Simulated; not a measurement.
Cost and result up the ladder for nido-2,3-C2B4H8 (SiH3 for H, site d on B) (C₂H₁₀B₄Si) (17 atoms). Total charge 0; singlet. Geometry: PBE-D4/def2-SVP.

```xyz
17

B    -1.5128   -0.1856    0.6163
B     0.2058   -0.6024   -1.5076
B    -1.1051    0.4994   -0.9846
B     0.1850    0.1223    0.1315
C    -0.5314   -1.3532    0.7719
C     0.3561   -1.5695   -0.3284
Si    1.5504    1.3185    0.9854
H    -0.2914   -1.7962    1.7526
H    -2.1940    0.3436    1.4597
H     0.9570   -0.4224   -2.4343
H    -1.4529    1.5461   -1.4705
H     1.9166    2.4757    0.0922
H     2.8186    0.5526    1.2769
H     1.0699    1.8905    2.2954
H     1.2663   -2.1723   -0.1740
H    -2.1879   -0.1870   -0.5389
H    -1.0504   -0.4602   -1.9436
```

The program on 4 threads of Arm Neoverse V1 on a shared host. Times are rough, and most runs start from the orbitals of an earlier one. CAM-B3LYP-D4/def2-TZVP serves as the yardstick here, not as an exact answer. Differences are given only for rows in sets of like size (and for xTB, whose basis is part of the method), since another set adds its own error. Binding counts from free atoms at the same level (B doublet, C triplet, Si triplet, H doublet; other spins of the atoms weren't run), without zero-point energy or a counterpoise term.

Correlated methods freeze 11 core orbitals. The rows differ in basis, and correlated rows in double-zeta sets carry the largest basis error.

Correlated methods converge slowly with the basis, most of all in double-zeta sets.

```csv
level,functions,wall time
PBE-D4/def2-SVP,152,1.9 s
LDA (SPW92)/def2-TZVP,283,2.4 s
PBE0-D4/def2-SVP,152,2.6 s
PBE-D4/def2-TZVP (with forces),283,4.8 s
MP2/def2-TZVP,283,6 s
PBE0-D4/def2-TZVP,283,7 s
CAM-B3LYP-D4/def2-TZVP,283,7 s
r2SCAN-D4/def2-TZVP,283,8 s
CCSD(T)/def2-SVP,152,28 s
```

(1) Estimate what each level gives for the binding energy per atom (eV).

Answers

(1) 
```tsv
level	binding energy per atom (eV)	difference from CAM-B3LYP-D4/def2-TZVP (eV)
PBE-D4/def2-SVP	4.07	–
LDA (SPW92)/def2-TZVP	4.48	0.53
PBE0-D4/def2-SVP	4.05	–
PBE-D4/def2-TZVP (with forces)	4.03	0.08
MP2/def2-TZVP	3.88	-0.07
PBE0-D4/def2-TZVP	4.00	0.05
CAM-B3LYP-D4/def2-TZVP	3.95	0.00
r2SCAN-D4/def2-TZVP	4.00	0.05
CCSD(T)/def2-SVP	3.79	–
```
